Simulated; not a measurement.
Calculated with an electronic-structure code (gas phase, PBE0-D4/def2-TZVP geometries, no zero-point term in ΔE). CBS: MP2 limit from def2 TZ/QZ plus the TZ coupled-cluster correction, frozen cores. This one scheme is used for every species. DFT in def2-TZVPP. B3LYP here is the variant with VWN-RPA as its local correlation; programs differ in this. HSE06 is defined as in plane-wave codes. Scalar relativity is left out up to krypton. Each species was taken in one conformer, which may not be the lowest.

Consider the ligand exchange at a Zn–O bond: `CC[O][Zn][Cl]` + CH₃SH → `C[S][Zn][Cl]` + ethanol.

```json
{"level": "LDA (SPW92)", "ΔE (kJ/mol)": "-58.1", "difference from CCSD(T)/CBS": "-2.7"}
{"level": "PBE-D4", "ΔE (kJ/mol)": "-59.5", "difference from CCSD(T)/CBS": "-4.1"}
{"level": "revPBE-D4", "ΔE (kJ/mol)": "-58.7", "difference from CCSD(T)/CBS": "-3.3"}
{"level": "BLYP-D4", "ΔE (kJ/mol)": "-51.1", "difference from CCSD(T)/CBS": "4.3"}
{"level": "r2SCAN-D4", "ΔE (kJ/mol)": "-56.9", "difference from CCSD(T)/CBS": "-1.5"}
{"level": "B97M-V", "ΔE (kJ/mol)": "-53.6", "difference from CCSD(T)/CBS": "1.8"}
{"level": "PBE0-D4", "ΔE (kJ/mol)": "-63.5", "difference from CCSD(T)/CBS": "-8.1"}
{"level": "B3LYP-D4", "ΔE (kJ/mol)": "-55.1", "difference from CCSD(T)/CBS": "0.3"}
{"level": "r2SCANh-D4", "ΔE (kJ/mol)": "-58.9", "difference from CCSD(T)/CBS": "-3.5"}
{"level": "r2SCAN0-D4", "ΔE (kJ/mol)": "-61.5", "difference from CCSD(T)/CBS": "-6.1"}
{"level": "HSE06-D4", "ΔE (kJ/mol)": "-63.7", "difference from CCSD(T)/CBS": "-8.3"}
{"level": "CAM-B3LYP-D4", "ΔE (kJ/mol)": "-50.7", "difference from CCSD(T)/CBS": "4.7"}
{"level": "ωB97X-V", "ΔE (kJ/mol)": "-53.2", "difference from CCSD(T)/CBS": "2.2"}
{"level": "ωB97M-V", "ΔE (kJ/mol)": "-57.8", "difference from CCSD(T)/CBS": "-2.4"}
{"level": "B2PLYP", "ΔE (kJ/mol)": "-51.2", "difference from CCSD(T)/CBS": "4.2"}
{"level": "PBE-QIDH", "ΔE (kJ/mol)": "-59.0", "difference from CCSD(T)/CBS": "-3.6"}
{"level": "PBE", "ΔE (kJ/mol)": "-58.9", "difference from CCSD(T)/CBS": "-3.5"}
{"level": "BLYP", "ΔE (kJ/mol)": "-50.0", "difference from CCSD(T)/CBS": "5.4"}
{"level": "r2SCAN", "ΔE (kJ/mol)": "-56.9", "difference from CCSD(T)/CBS": "-1.5"}
{"level": "PBE0", "ΔE (kJ/mol)": "-63.0", "difference from CCSD(T)/CBS": "-7.6"}
{"level": "B3LYP", "ΔE (kJ/mol)": "-54.0", "difference from CCSD(T)/CBS": "1.4"}
{"level": "r2SCANh", "ΔE (kJ/mol)": "-58.9", "difference from CCSD(T)/CBS": "-3.5"}
{"level": "r2SCAN0", "ΔE (kJ/mol)": "-61.4", "difference from CCSD(T)/CBS": "-6.0"}
{"level": "BHLYP", "ΔE (kJ/mol)": "-56.3", "difference from CCSD(T)/CBS": "-0.9"}
{"level": "LC-ωPBE", "ΔE (kJ/mol)": "-53.9", "difference from CCSD(T)/CBS": "1.5"}
{"level": "RPA@PBE/def2-TZVPP", "ΔE (kJ/mol)": "-42.0", "difference from CCSD(T)/CBS": "13.4"}
{"level": "HF/def2-SVP", "ΔE (kJ/mol)": "-52.5", "difference from CCSD(T)/CBS": "2.9"}
{"level": "MP2/def2-SVP", "ΔE (kJ/mol)": "-41.0", "difference from CCSD(T)/CBS": "14.4"}
{"level": "CCSD/def2-SVP", "ΔE (kJ/mol)": "-40.0", "difference from CCSD(T)/CBS": "15.4"}
{"level": "CCSD(T)/def2-SVP", "ΔE (kJ/mol)": "-39.9", "difference from CCSD(T)/CBS": "15.5"}
{"level": "HF/def2-TZVPP", "ΔE (kJ/mol)": "-56.6", "difference from CCSD(T)/CBS": "-1.2"}
{"level": "MP2/def2-TZVPP", "ΔE (kJ/mol)": "-51.2", "difference from CCSD(T)/CBS": "4.2"}
{"level": "SCS-MP2/def2-TZVPP", "ΔE (kJ/mol)": "-47.5", "difference from CCSD(T)/CBS": "7.9"}
{"level": "CCSD(T)/def2-TZVPP", "ΔE (kJ/mol)": "-49.5", "difference from CCSD(T)/CBS": "5.9"}
{"level": "HF/def2-QZVPP", "ΔE (kJ/mol)": "-53.8", "difference from CCSD(T)/CBS": "1.6"}
{"level": "MP2/def2-QZVPP", "ΔE (kJ/mol)": "-53.6", "difference from CCSD(T)/CBS": "1.8"}
{"level": "SCS-MP2/def2-QZVPP", "ΔE (kJ/mol)": "-49.9", "difference from CCSD(T)/CBS": "5.5"}
{"level": "HF/CBS(def2)", "ΔE (kJ/mol)": "-53.4", "difference from CCSD(T)/CBS": "2.0"}
{"level": "MP2/CBS(def2)", "ΔE (kJ/mol)": "-57.1", "difference from CCSD(T)/CBS": "-1.7"}
{"level": "CCSD/CBS(def2)", "ΔE (kJ/mol)": "-55.4", "difference from CCSD(T)/CBS": "0.0"}
{"level": "CCSD(T)/CBS", "ΔE (kJ/mol)": "-55.4", "difference from CCSD(T)/CBS": "0"}
```

Largest T1 diagnostic among the species: 0.015.

At CCSD(T), def2-SVP lies +15.5 kJ/mol from the extrapolated value and def2-TZVPP +5.9 kJ/mol. From r2SCAN to r2SCAN0 (25 % exact exchange), in def2-TZVPP and without D4, ΔE moves by −4.5 kJ/mol.

CCSD(T)/CBS has its own doubt, a few kJ/mol, so smaller differences from it don't rank the levels.

Wall-clock times of runs on species here (6 to 10 atoms): CCSD(T)/def2-SVP single point (2 runs), 0.2 to 2 s each on 2 to 4 threads; PBE-D4/def2-TZVPP single point (4 runs), 0.4 to 3.4 s each on 2 to 4 threads; B3LYP-D4/def2-TZVPP single point (4 runs), 0.5 to 7.5 s each on 2 to 4 threads; B97M-V/def2-TZVPP single point (4 runs), 0.9 to 14 s each on 2 to 4 threads; CCSD(T)/def2-QZVPP single point, 14 s on 4 threads; PBE0-D4/def2-TZVP vibrational analysis (4 runs), 7.5 s to 3.3 min each on 2 to 4 threads. They ran on Arm Neoverse V1 or Intel Xeon 6975P-C (where recorded). Some hosts were shared, so the times are rough. The program was a development build.
